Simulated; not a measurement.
Values are calculated unless marked as measured or tabulated.
Species: Os III. Configuration: [Xe] 4f14 5d6. Level of theory: Dirac Kohn-Sham, exchange-only LDA, spin-unpolarised, spherical densities, point nucleus; open shells fill j = l - 1/2 first (a radial shooting solver on a logarithmic mesh with Libxc functionals).

Normalised radial functions P(r) = r R(r) (large component), r in bohr:

r           5s1/2    5p1/2   4f7/2
0.001179   0.0811   0.0088  0.0000
0.001573   0.0995   0.0121  0.0000
0.002115   0.1212   0.0168  0.0000
0.002821   0.1443   0.0236  0.0000
0.003762   0.1676   0.0334  0.0000
0.005018   0.1880   0.0476  0.0000
0.006693   0.2003   0.0681  0.0000
0.008927   0.1966   0.0968  0.0001
0.01191    0.1672   0.1352  0.0002
0.01588    0.1020   0.1829  0.0005
0.02135   -0.0070   0.2359  0.0015
0.02848   -0.1423   0.2764  0.0041
0.03798   -0.2672   0.2787  0.0110
0.05065   -0.3116   0.2065  0.0281
0.06756   -0.2002   0.0360  0.0672
0.09011    0.0762  -0.2028  0.1491
0.1202     0.3747  -0.3866  0.3019
0.1603     0.4189  -0.3332  0.5470
0.2155     0.0254   0.0443  0.8779
0.2874    -0.5131   0.4863  1.1896
0.3834    -0.6038   0.5505  1.3547
0.5113     0.0069   0.0425  1.2850
0.682      0.8344  -0.6916  1.0139
0.9096     1.1907  -1.1012  0.6605
1.213      0.9308  -0.9785  0.3486
1.618      0.4566  -0.5722  0.1448
2.176      0.1339  -0.2154  0.0436
2.902      0.0230  -0.0517  0.0093
3.87       0.0020  -0.0069  0.0012
5.162      0.0001  -0.0004  0.0001

5s1/2: eigenvalue -106.90 eV, 4 radial nodes at r = 0.0210, 0.0841, 0.218, 0.510 bohr, <r> = 1.01 bohr, 90 % of the charge inside 1.44 bohr. 5p1/2: eigenvalue -75.354 eV, 3 radial nodes at r = 0.0708, 0.210, 0.520 bohr, <r> = 1.10 bohr, 90 % of the charge inside 1.60 bohr. 4f7/2: eigenvalue -65.976 eV, 0 radial nodes, <r> = 0.561 bohr, 90 % of the charge inside 0.917 bohr.

Time and hardware: the run behind this took 0.22 s on one thread (processor not recorded).
